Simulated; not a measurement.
Species: the neon ion Ne2+. Configuration: [He] 2s1.5 2p4 3d0.5 (fractional occupations, a model configuration). Calculated with a radial shooting solver on a logarithmic mesh with Libxc functionals: scalar-relativistic Kohn-Sham, BP86, spin-unpolarised, spherical densities, point nucleus.

Unscreened Slater integrals over Kohn-Sham orbitals (hartree).

integral        value
F0(3d,3d)     0.24774
F2(3d,3d)     0.12598
F4(3d,3d)    0.081149
F0(3d,2p)     0.32697
F2(3d,2p)    0.044107
G1(3d,2p)    0.024794
G3(3d,2p)    0.013886
F0(3d,2s)     0.32708
G2(3d,2s)    0.017670
F0(3d,1s)     0.32910
G2(3d,1s)  7.9065e-05
F0(2p,2p)      1.1717
F2(2p,2p)     0.53819
F0(2p,2s)      1.1364
G1(2p,2s)     0.68584
F0(2p,1s)      1.6538
G1(2p,1s)     0.20904
F0(2s,2s)      1.1147
F0(2s,1s)      1.5752
G0(2s,1s)     0.12438
F0(1s,1s)      5.9725

Derived for the open shells (J is the average intra-shell exchange parameter used in DFT+U). 2p: J = F2/5 = 0.1076 hartree; in LS coupling 1D lies 6 F2/25 = 0.1292 hartree above 3P. 3d: Racah B = F2/49 - 5 F4/441 = 0.001651 hartree, C = 35 F4/441 = 0.006440 hartree, C/B = 3.90, F4/F2 = 0.644, J = (F2 + F4)/14 = 0.01480 hartree.

The calculation behind this took 0.08 s on one thread (processor not recorded).
